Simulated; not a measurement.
All-electron atom: Be+ in [He] 2p1 (not the ground configuration). All-electron calculation, Dirac Kohn-Sham, exchange-only B88, spin-unpolarised, spherical densities, point nucleus; open shells fill j = l - 1/2 first. Program: a radial shooting solver on a logarithmic mesh with Libxc functionals.

Normalised radial functions P(r) = r R(r) (large component), r in bohr:

```
   r/bohr * 1s1/2 (the largest magnitude, 1.39, reaches the edge; | marks zero)
  0.03209 |                *
  0.03951 |                   *
  0.04865 |                      *
   0.0599 |                           *
  0.07375 |                               *
   0.0908 |                                    *
   0.1118 |                                         *
   0.1376 |                                              *
   0.1695 |                                                  *
   0.2086 |                                                     *
   0.2569 |                                                      *
   0.3163 |                                                     *
   0.3894 |                                                  *
   0.4794 |                                            *
   0.5903 |                                     *
   0.7268 |                            *
   0.8948 |                   *
    1.102 |           *
    1.356 |     *
     1.67 |  *
    2.056 |*
    2.532 *
    3.117 *
    3.838 *
    4.725 *
    5.818 *
    7.163 *
    8.819 *
```

1s1/2: eigenvalue -117.71 eV, 0 radial nodes, <r> = 0.419 bohr, 90 % of the charge inside 0.756 bohr.

Timing: the calculation behind this needed 0.04 s (wall time) on one thread (processor not recorded).
